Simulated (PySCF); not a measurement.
## Gd(CH3)3: one run

Gd(CH3)3 (singlet in the valence; each metal's 4f electrons, 7 of them, lie in its core potential, out of spins and levels). PySCF 2.14.0, RKS BP86, Gd lcecp-1-SVP with ECP53, C def2-SVP, H def2-SVP; non-relativistic Hamiltonian with scalar-relativistic core potentials where named; density fitting; no spin-orbit coupling. Purpose: finer grid at the relaxed geometry.

```python
mol = gto.M(atom='''
Gd    -0.00000     0.00000     0.92994
C      2.17960    -0.00400    -0.05090
H      2.20020     0.65994    -0.94763
H      2.99122     0.35893     0.62622
H      2.47863    -1.02111    -0.39801
C     -1.08634     1.88959    -0.05090
H     -1.67162     1.57546    -0.94763
H     -1.80646     2.41101     0.62622
H     -0.35501     2.65711    -0.39801
C     -1.09326    -1.88559    -0.05090
H     -0.52858    -2.23540    -0.94763
H     -1.18477    -2.76994     0.62622
H     -2.12362    -1.63600    -0.39801''',
    basis={'Gd': 'lcecp-1-SVP', 'C': 'def2-SVP', 'H': 'def2-SVP'},
    ecp={'Gd': 'lcecp-1-SVP'},
    charge=0, spin=0)
mf = dft.RKS(mol, xc='B88,P86')
mf.grids.atom_grid = (75, 302)  # f atoms: unpruned, at least (60, 302)
mf = mf.density_fit()  # fitting sets: Gd AutoAux, C def2-universal-JKFIT, H def2-universal-JKFIT
mf.conv_tol = 1e-09; mf.max_cycle = 55
mf.kernel(dm0)  # dm0: converged density of the relaxed state
mf.nuc_grad_method().kernel()
```

Run from Python with OMP_NUM_THREADS=2; the lines above give its settings. Where DIIS fails, smearing, a level shift and second-order steps follow.
It took 23 s on 2 threads of Arm Neoverse V1, on a shared host, with gradient, populations and further properties, from an already converged density.

Problem. Where do the frontier levels lie, over both spins?

Solution. HOMO -5.04 eV, LUMO -2.21 eV. The 4f levels lie in the core potential and are missing.

Problem. What does the SCF print?

Solution. 
```
init E= -155.564364922028
cycle= 1 E= -155.564364908815  delta_E= 1.32e-08  |g|= 0.000228  |ddm|= 0.000714
cycle= 2 E= -155.564364843916  delta_E= 6.49e-08  |g|= 0.000484  |ddm|= 0.001
cycle= 3 E= -155.56436492564  delta_E= -8.17e-08  |g|= 8.55e-06  |ddm|= 0.00067
cycle= 4 E= -155.564364925666  delta_E= -2.56e-11  |g|= 2.36e-06  |ddm|= 1.86e-05
Extra cycle  E= -155.564364925663  delta_E= 2.96e-12  |g|= 4.36e-06  |ddm|= 1.08e-05
converged SCF energy = -155.564364925663
```

Problem. What are the Mulliken charges and spins?

Solution. 
```tsv
atom	charge (e)	spin (e)
Gd1	0.896	0.000
C2	-0.474	0.000
H3	0.067	0.000
H4	0.046	0.000
H5	0.062	0.000
C6	-0.473	0.000
H7	0.067	0.000
H8	0.046	0.000
H9	0.062	0.000
C10	-0.474	0.000
H11	0.067	0.000
H12	0.046	0.000
H13	0.062	0.000
```
The spin of the 4f electrons in the core isn't counted.

Problem. What forces act on the atoms (eV/Å)?

Solution. 
```
Gd   0.00  0.00  0.00
C    0.00  0.00  0.01
H    0.00  0.00  0.00
H    0.00  0.00  0.00
H    0.00 -0.01  0.00
C    0.00 -0.01  0.00
H    0.00  0.00  0.00
H    0.00  0.00  0.00
H    0.00  0.01  0.00
C    0.00  0.00  0.00
H    0.00  0.00  0.00
H    0.00  0.00  0.00
H   -0.01  0.00  0.00
```
Forces carry noise of the integration grid, about 0.01 to 0.03 eV/Å.

An lcecp potential fixes the number of 4f electrons, so in runs with it no electron can move into or out of that shell.
